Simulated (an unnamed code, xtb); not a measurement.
# Two isomers of C5H6Cl2

Structure X is `Cl/C=C\C=C/CCl`, a singlet and structure Y is `C/C=C(Cl)/C=C/Cl`, a singlet. Both are isolated molecules in the gas phase, relaxed with B3LYP/def2-SVP; the shapes shown needn't be the lowest conformers.

X (Å):

```xyz
13

C    -0.4799    2.3666   -1.4496
C     0.2080    1.3880   -0.8330
C     0.4582    0.0558   -1.3549
C     1.1280   -0.9423   -0.7389
C     1.7423   -0.9028    0.6181
Cl   -1.2270    2.2181   -3.0128
Cl    3.5509   -1.1399    0.5250
H    -0.6235    3.3520   -1.0030
H     0.6109    1.6532    0.1490
H     0.0541   -0.1441   -2.3515
H     1.2468   -1.8904   -1.2734
H     1.3745   -1.7255    1.2481
H     1.5789    0.0437    1.1462
```

Y (Å):

```yaml
atoms:
  - { symbol: C, position_ang: [-0.1554, 0.1844, -2.8757] }
  - { symbol: C, position_ang: [-0.0623, 0.1397, -1.3862] }
  - { symbol: C, position_ang: [1.0077, 0.4067, -0.6101] }
  - { symbol: C, position_ang: [0.9734, 0.3272, 0.8467] }
  - { symbol: C, position_ang: [1.9994, 0.5793, 1.6737] }
  - { symbol: Cl, position_ang: [2.5443, 0.8782, -1.3370] }
  - { symbol: Cl, position_ang: [1.8623, 0.4582, 3.3993] }
  - { symbol: H, position_ang: [0.7950, 0.4800, -3.3387] }
  - { symbol: H, position_ang: [-0.9371, 0.8954, -3.1964] }
  - { symbol: H, position_ang: [-0.4490, -0.8014, -3.2776] }
  - { symbol: H, position_ang: [-0.9716, -0.1448, -0.8437] }
  - { symbol: H, position_ang: [0.0094, 0.0328, 1.2723] }
  - { symbol: H, position_ang: [2.9893, 0.8771, 1.3265] }
```

Task: Estimate E(Y) − E(X) at the level CCSD(T)/def2-SVP + ΔMP2/def2-TZVPP.

Result: Calculated at CCSD(T)/def2-SVP + ΔMP2/def2-TZVPP: E(Y) − E(X) = −3.3 kcal/mol, so structure Y lies lower.

How the difference moves with the method:

| level | geometry | E(Y) − E(X) (kcal/mol) | departure from the last row (kcal/mol) | job, with rough time for the two |
| --- | --- | --- | --- | --- |
| B3LYP/def2-SVP | B3LYP/def2-SVP | −3.8 | −0.5 | optimisation, 41 s |
| HF/def2-SVP | B3LYP/def2-SVP | −1.8 | +1.4 | part of the CCSD(T) run |
| MP2/def2-SVP | B3LYP/def2-SVP | −5.6 | −2.4 | part of the CCSD(T) run |
| CCSD(T)/def2-SVP | B3LYP/def2-SVP | −4.8 | −1.5 | single point |
| CCSD(T)/def2-SVP + ΔMP2/def2-TZVPP | B3LYP/def2-SVP | −3.3 |  | single point, 68 s |

As drawn, both hold the same kinds of bond in the same numbers. Structure X has 0 methyl groups, Y 1.

The levels shown agree on the order. The largest departure from CCSD(T)/def2-SVP + ΔMP2/def2-TZVPP is that of MP2/def2-SVP, 2.4 kcal/mol. Levels run at GFN2-xTB geometries aren't shown. The last row adds to CCSD(T) the change of the MP2 difference between the two basis sets, here +1.5 kcal/mol.

With thermal terms from frequencies at re-optimised GFN2-xTB minima (ideal gas, soft modes damped towards free rotors, one conformer each, 298.15 K, 1 atm): on the last row, ΔE + ΔZPE = −3.7, ΔH = −3.4, ΔG = −3.8 kcal/mol.

The correlated steps freeze 15 core orbitals. Programs: unnamed code, xtb 6.7.1; the last row on 4 threads of Arm Neoverse V1 on a shared host.

Wall-clock times with 13 atoms in the input: unnamed code (10 runs), 0.2 to 27 s each. They ran on 4 threads of Arm Neoverse V1. The times give a sense of scale. The machines were shared, and the unnamed code was a development build.
